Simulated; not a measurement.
Bk+, configuration [Rn] 5f10 (not the ground configuration). Method: Dirac Kohn-Sham, LDA (Slater exchange, Perdew-Wang correlation), spin-unpolarised, spherical densities, point nucleus; open shells are shared between the two j in proportion to 2j + 1; computed with a radial shooting solver on a logarithmic mesh with Libxc functionals.

Unscreened Slater integrals over Kohn-Sham orbitals (hartree). Large and small components are both included.

integral,value
"F0(5f7/2,5f7/2)",0.68528
"F2(5f7/2,5f7/2)",0.32435
"F4(5f7/2,5f7/2)",0.20761
"F6(5f7/2,5f7/2)",0.15108
"F0(5f7/2,5f5/2)",0.70293
"F2(5f7/2,5f5/2)",0.33428
"F4(5f7/2,5f5/2)",0.21440
"G2(5f7/2,5f5/2)",0.33376
"G4(5f7/2,5f5/2)",0.21415
"G6(5f7/2,5f5/2)",0.15600
"F0(5f7/2,6p3/2)",0.55511
"F2(5f7/2,6p3/2)",0.23993
"G2(5f7/2,6p3/2)",0.16564
"G4(5f7/2,6p3/2)",0.11889
"F0(5f7/2,6p1/2)",0.62509
"G4(5f7/2,6p1/2)",0.15918
"F0(5f5/2,5f5/2)",0.72157
"F2(5f5/2,5f5/2)",0.34525
"F4(5f5/2,5f5/2)",0.22197
"F0(5f5/2,6p3/2)",0.56447
"F2(5f5/2,6p3/2)",0.23982
"G2(5f5/2,6p3/2)",0.15955
"G4(5f5/2,6p3/2)",0.11554
"F0(5f5/2,6p1/2)",0.63790
"G2(5f5/2,6p1/2)",0.22210
"F0(6p3/2,6p3/2)",0.49974
"F2(6p3/2,6p3/2)",0.27052
"F0(6p3/2,6p1/2)",0.54005
"G2(6p3/2,6p1/2)",0.26949
"F0(6p1/2,6p1/2)",0.59621

Cost: the run behind this took 0.25 s (wall time) on one thread (processor not recorded).
